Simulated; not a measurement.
The numbers below are computed, except where a source is named.
Species: Ce V. Configuration: [Kr] 4d9 5s2 5p6 5d1 (not the ground configuration). Code: a radial shooting solver on a logarithmic mesh with Libxc functionals. Model: scalar-relativistic Kohn-Sham, BLYP, spin-polarised, spherical densities, finite nucleus; open shells are filled with parallel spins first (spin-orbit coupling, left out, can overturn this in heavy ions); Fermi nuclear charge, rms radius 4.8771 fm.

Unscreened Slater integrals over Kohn-Sham orbitals (eV). They are taken over the spin-up orbitals. Empty in this configuration: 4f.

\begin{tabular}{lr}
integral & value \\ \hline
F0(5d,5d) & 11.994 \\
F2(5d,5d) & 6.4170 \\
F4(5d,5d) & 4.3398 \\
F0(5d,5p) & 13.292 \\
F2(5d,5p) & 6.7808 \\
G1(5d,5p) & 8.1277 \\
G3(5d,5p) & 5.1039 \\
F0(5d,5s) & 13.761 \\
G2(5d,5s) & 5.4924 \\
F0(5d,4d) & 15.339 \\
F2(5d,4d) & 3.6223 \\
F4(5d,4d) & 1.6256 \\
G0(5d,4d) & 0.83186 \\
G2(5d,4d) & 1.0154 \\
G4(5d,4d) & 0.84715 \\
F0(5d,4f) & 14.941 \\
F2(5d,4f) & 4.3679 \\
F4(5d,4f) & 2.2267 \\
G1(5d,4f) & 1.8366 \\
G3(5d,4f) & 1.6292 \\
G5(5d,4f) & 1.2828 \\
F0(5p,5p) & 15.312 \\
F2(5p,5p) & 8.3138 \\
F0(5p,5s) & 16.130 \\
G1(5p,5s) & 10.928 \\
F0(5p,4d) & 18.936 \\
F2(5p,4d) & 5.7549 \\
G1(5p,4d) & 1.6437 \\
G3(5p,4d) & 1.6224 \\
F0(5p,4f) & 18.254 \\
F2(5p,4f) & 6.6046 \\
G2(5p,4f) & 3.1964 \\
G4(5p,4f) & 2.5639 \\
F0(5s,5s) & 17.147 \\
F0(5s,4d) & 20.815 \\
G2(5s,4d) & 2.3468 \\
F0(5s,4f) & 19.934 \\
G3(5s,4f) & 3.7007 \\
F0(4d,4d) & 33.714 \\
F2(4d,4d) & 17.215 \\
F4(4d,4d) & 11.546 \\
F0(4d,4f) & 30.293 \\
F2(4d,4f) & 14.808 \\
F4(4d,4f) & 9.5233 \\
G1(4d,4f) & 17.506 \\
G3(4d,4f) & 11.054 \\
G5(4d,4f) & 7.8357 \\
F0(4f,4f) & 27.748 \\
F2(4f,4f) & 13.538 \\
F4(4f,4f) & 8.5673 \\
F6(4f,4f) & 6.1849 \\
\end{tabular}

Derived for the open shells (J is the average intra-shell exchange parameter used in DFT+U). 4d: Racah B = F2/49 - 5 F4/441 = 0.2204 eV, C = 35 F4/441 = 0.9163 eV, C/B = 4.16, F4/F2 = 0.671, J = (F2 + F4)/14 = 2.054 eV. 5d: Racah B = F2/49 - 5 F4/441 = 0.08176 eV, C = 35 F4/441 = 0.3444 eV, C/B = 4.21, F4/F2 = 0.676, J = (F2 + F4)/14 = 0.7683 eV.

Run time: the run behind this took 0.23 s (wall time) on one thread (processor not recorded).
